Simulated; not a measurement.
Gas-phase electronic energies from the program, PBE0-D4/def2-TZVP geometries. CCSD(T)/CBS is the MP2 limit (def2-TZVPP, def2-QZVPP) plus CCSD(T) − MP2 in def2-TZVPP, frozen cores. Double bonds are as drawn, so ΔE can hold a change between cis and trans. Functionals use def2-TZVPP. B3LYP here is the variant with VWN-RPA as its local correlation; programs differ in this. Elements past krypton have def2 core potentials. For Ga, I outer-core shells are correlated without core-valence functions, which leaves a few kJ/mol of doubt a bond. Scalar relativity is left out up to krypton. One conformer a species, not always the lowest.

`B/C=C\O[SiH2][GaH2]` + HI → `[GaH2][I]` + `B/C=C/O[SiH3]`  (cleavage of the Ga–Si bond)

`B/C=C\O[SiH2][GaH2]`:

Cartesian coordinates in Å:
```
B 2.884 0.390 -1.018
C 2.117 -0.253 0.125
C 0.780 -0.188 0.285
O -0.044 0.434 -0.555
Si -1.674 0.745 -0.329
Ga -2.837 -0.931 0.980
H 4.075 0.277 -1.081
H 2.316 1.017 -1.864
H 2.622 -0.819 0.903
H 0.288 -0.671 1.134
H -1.805 2.085 0.312
H -2.225 0.845 -1.704
H -4.396 -0.806 1.125
H -2.102 -2.125 1.687
```

HI:

Cartesian coordinates in Å:
```
I -0.660 -0.328 -0.323
H 0.660 0.328 0.323
```

`[GaH2][I]`:

Cartesian coordinates in Å:
```
Ga -0.092 -0.037 0.264
I 0.719 0.290 -2.068
H -0.569 -1.476 0.624
H -0.058 1.223 1.180
```

`B/C=C/O[SiH3]`:

Cartesian coordinates in Å:
```
B 0.323 2.434 -1.013
C -0.472 1.150 -0.917
C -0.021 0.177 -0.105
O -0.637 -0.995 0.059
Si -0.107 -2.223 1.058
H -0.018 3.341 -1.715
H 1.328 2.545 -0.364
H -1.392 0.955 -1.463
H 0.899 0.322 0.466
H 1.246 -2.661 0.632
H -0.052 -1.738 2.459
H -1.098 -3.307 0.901
```

```
             level  ΔE (kcal/mol)  difference from CCSD(T)/CBS
            PBE-D4          -31.9                          3.9
         r2SCAN-D4          -35.2                          0.6
          B3LYP-D4          -34.3                          1.5
           ωB97M-V          -35.3                          0.5
            B2PLYP          -36.7                         -0.9
            r2SCAN          -35.6                          0.2
             B3LYP          -35.8                          0.0
    MP2/def2-TZVPP          -38.0                         -2.2
SCS-MP2/def2-TZVPP          -37.7                         -1.9
   CCSD/def2-TZVPP          -35.4                          0.4
CCSD(T)/def2-TZVPP          -35.0                          0.8
     HF/def2-QZVPP          -42.1                         -6.3
    MP2/def2-QZVPP          -38.5                         -2.7
SCS-MP2/def2-QZVPP          -38.2                         -2.4
     MP2/CBS(def2)          -38.8                         -3.0
    CCSD/CBS(def2)          -36.2                         -0.4
       CCSD(T)/CBS          -35.8                            0
```

Largest T1 diagnostic among the species: 0.014.

In def2-TZVPP, CCSD(T) changes the Hartree–Fock value by +7.1 kcal/mol (the triples alone add +0.4 kcal/mol) and MP2 changes it by +4.0 kcal/mol. From PBE to PBE0 (25 % exact exchange), in def2-TZVPP and without D4, ΔE moves by −1.9 kcal/mol. The D4 term adds +1.5 kcal/mol with B3LYP and +0.9 kcal/mol with PBE0; it sums over pairs of atoms, weighted by their polarisabilities, and B3LYP, whose exchange is more repulsive, gets the larger term.

CCSD(T)/CBS has its own doubt, a few kJ/mol and more with outer-core shells, so smaller differences from it don't rank the levels.

Wall times of runs on species here (2 to 14 atoms): PBE-D4/def2-TZVPP single point (4 runs), 0.4 to 3.1 s each on 2 to 4 threads, plus one NVIDIA H100 GPU for one of the runs; B97M-V/def2-TZVPP single point (3 runs), 0.9 to 4.4 s each on 2 threads, plus one NVIDIA H100 GPU for one of the runs; CCSD(T)/def2-QZVPP single point, 2.6 s on 2 threads; wB97M-V/def2-TZVPP single point (4 runs), 1.2 to 12 s each on 2 to 4 threads, plus one NVIDIA H100 GPU for one of the runs; CCSD(T)/def2-TZVPP single point (4 runs), 0.8 s to 2.7 min each on 2 to 4 threads, plus one NVIDIA H100 GPU for one of the runs; PBE0-D4/def2-TZVP vibrational analysis (3 runs), 3.6 s to 2.1 min each on 2 threads, plus one NVIDIA H100 GPU for one of the runs. They ran on AMD EPYC 7R13 or Arm Neoverse V1 (where recorded). Some hosts and some GPUs were shared with other jobs. The program was a development build.
